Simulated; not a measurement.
Reactions of `CN=C[Se][AlH2]`.

Isolated molecules relaxed with PBE0-D4/def2-TZVP; ΔE leaves out vibrations. CCSD(T)/CBS is the MP2 limit (def2-TZVPP, def2-QZVPP) plus CCSD(T) − MP2 in def2-TZVPP, frozen cores. This one scheme is used for every species. Double bonds are as drawn, so ΔE can hold a change between cis and trans. Functionals use def2-TZVPP. For Se outer-core shells are correlated without core-valence functions, which leaves a few kJ/mol of doubt a bond. Scalar relativity is left out up to krypton. One conformer a species, not always the lowest. Close contacts that the SMILES don't draw, and that count in the energies: H···Al 2.01 Å in `[AlH2][S][AlH][SiH3]`.

| reaction | CCSD/CBS(def2) (eV) | HF/CBS(def2) (eV) | r2SCAN-D4 (eV) | B2PLYP (eV) | CCSD(T)/CBS(def2) (eV) |
| --- | --- | --- | --- | --- | --- |
| `C/N=C\[Se][AlH2]` + H₂S → `C/N=C/S` + `[AlH2][SeH]` | -0.09 | -0.25 | -0.09 | -0.11 | -0.06 |
| `C/N=C\[Se][AlH2]` + `F[SiH2]F` → `F[SiH](F)[AlH2]` + `C/N=C/[SeH]` | 1.45 | 1.38 | 1.46 | 1.42 | 1.49 |
| `C/N=C\[Se][AlH2]` + `C=C(N)[SiH3]` → `C=C([SiH3])[NH][AlH2]` + `C/N=C/[SeH]` | 0.22 | 0.16 | 0.25 | 0.18 | 0.24 |
| `C/N=C\[Se][AlH2]` + `BS` → `B[S][AlH2]` + `C/N=C/[SeH]` | 0.18 | 0.06 | 0.23 | 0.17 | 0.21 |
| `C/N=C\[Se][AlH2]` + `[SiH3][AlH][SH]` → `[AlH2][S][AlH][SiH3]` + `C/N=C/[SeH]` | -0.05 | 0.06 | -0.12 | -0.02 | -0.06 |
| `C/N=C\[Se][AlH2]` + `C=CCC` → `CC/C=[CH]/[AlH2]` + `C/N=C/[SeH]` | 1.15 | 1.03 | 1.15 | 1.09 | 1.17 |
| `C/N=C\[Se][AlH2]` + `CC(=N)O` → `C/C(O)=[N]\[AlH2]` + `C/N=C/[SeH]` | 0.33 | 0.17 | 0.30 | 0.22 | 0.36 |
| `C/N=C\[Se][AlH2]` + CH₃NH₂ → `C/N=C/NC` + `[AlH2][SeH]` | -0.47 | -0.69 | -0.51 | -0.51 | -0.43 |

Largest T1 diagnostic: 0.015, for `BS`.

Wall-clock times of runs on species here (3 to 14 atoms): PBE0-D4/def2-TZVPP single point (19 runs), 0.25 to 8.5 s each; CCSD(T)/def2-QZVPP single point (3 runs), 8 to 12 s each; PBE0-D4/def2-TZVP relaxation (19 runs), 0.6 s to 4.6 min each; CCSD(T)/def2-TZVPP single point (19 runs), 0.3 s to 10 min each. They ran on 2 to 4 threads of various AMD EPYC, Arm Neoverse and Intel Xeon processors (where recorded). Some hosts were shared, and the program was a development build.
